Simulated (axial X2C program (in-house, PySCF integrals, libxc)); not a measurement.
**AtF: from Re and ωe to a spectrum**

A bond curve at the CCSD(T) level, with spin–orbit coupling, was computed with an in-house all-electron X2C program for linear molecules (integrals from PySCF) (basis At dyall-cv3z [12s14p10d5f1g], F dyall-av3z [7s6p3d2f] (cores contracted in-house)) for the state Ω = 0 (closed shell). Its fit gives Re = 2.0596 Å, ωe = 515.0 cm⁻¹, ωexe = 2.38 cm⁻¹ and αe = 1.450e-03 cm⁻¹; the masses are 209.9871 and 18.9984 u. Two-component means X2C with spin–orbit coupling and atomic mean-field Coulomb and Gaunt terms.

Correlated methods: 14 electrons correlated (number of frozen shells: At 5 s, 4 p, 3 d, 1 f; F 1 s), 230 virtual spin orbitals or spinors in MP2, 90 natural virtuals in coupled cluster.

Question: Find the reduced mass, Be and the force constant.

Answer: From the CCSD(T) values: μ = 17.4221 u. Be = 16.8576/(μ Re²) = 0.2281 cm⁻¹. k = 5.8918×10⁻⁷ μ ωe² = 2.72 mdyn/Å.

Question: Give B0, the J = 1←0 line in GHz and the most populated J at 300 K (kT = 208.5 cm⁻¹).

Answer: B0 = Be − αe/2 = 0.2274 cm⁻¹; 2B0 = 13.63 GHz; J(max) ≈ √(kT/2B0) − 1/2 = 20.9, so J = 21.

Question: Estimate De from a Morse curve and compare with the computed well depth of 2.608 eV to At + F.

Answer: De(Morse) = ωe²/(4ωexe) = 3.454 eV against 2.608 eV computed, a ratio of 1.32. The extrapolation overshoots: the well softens faster than a Morse curve, or the lowest atomic limit lies below the one to which the curve heads.

Question: A Morse curve ties αe to the other constants (Pekeris). How well does that hold?

Answer: αe(Morse) = 6Be²/ωe × (√(ωexe/Be) − 1) = 1.352e-03 cm⁻¹; the CCSD(T) curve gives 1.450e-03 cm⁻¹, a ratio of 0.93.

Question: Where do the fundamental and the first overtone lie?

Answer: ν(1←0) = ωe − 2ωexe = 510.2 cm⁻¹; ν(2←0) = 2ωe − 6ωexe = 1015.7 cm⁻¹.

The state is a single determinant with fixed occupations, the lowest that a limited PBE0 search found. De is counted from the lowest determinant-based energies of the atoms at the same level, without counterpoise correction. CCSD and (T) use frozen natural virtuals with an MP2 correction for the truncation; (T) itself is uncorrected, so its De runs slightly low. With the outer-core shells frozen, correlated bond lengths of heavy atoms tend to come out a few hundredths of an ångström too long.

The calculation behind this (2 atoms in its input) took 43 s on one thread of Arm Neoverse V1. The host was shared with other jobs, which can slow a run.
